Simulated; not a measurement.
All-electron atom: Ba I in [Xe] 6s2. Method: Dirac Kohn-Sham, PBEsol, spin-unpolarised, spherical densities, point nucleus; computed with a radial shooting solver on a logarithmic mesh with Libxc functionals.

Normalised radial functions P(r) = r R(r) (large component), r in bohr:

```
   r/bohr * 4d3/2, o 5p1/2, + 6s1/2 (the largest magnitude, 1.24, reaches the edge; | marks zero, & curves that meet)
 0.001045                             &
 0.001661                             &
 0.002642                             &
 0.004202                             &+
 0.006736                             &+
  0.01071                             *&
  0.01704                             *+o
   0.0271                             +* o
   0.0431                            +| * o
  0.06855                           + |   o *
    0.109                            +o           *
   0.1734                       o     | +            *
   0.2758                         o   |+    *
   0.4386              *           +  |      o
   0.6975  *                         +|     o
    1.109            *     o          |    +
    1.764           o             *   | +
    2.806                    o+       *
    4.463                  +        o *
    7.098                       +     &
    11.29                            +&
```

4d3/2: eigenvalue -91.054 eV, 1 radial node at r = 0.322 bohr, <r> = 0.795 bohr, 90 % of the charge inside 1.20 bohr. 5p1/2: eigenvalue -20.182 eV, 3 radial nodes at r = 0.107, 0.325, 0.835 bohr, <r> = 1.86 bohr, 90 % of the charge inside 2.73 bohr. 6s1/2: eigenvalue -3.246 eV, 5 radial nodes at r = 0.0316, 0.125, 0.330, 0.778, 1.97 bohr, <r> = 4.77 bohr, 90 % of the charge inside 6.97 bohr.

Timing: the run behind this needed 0.13 s of wall time on one thread of Arm Neoverse V2. The host was shared, so the time is rough.
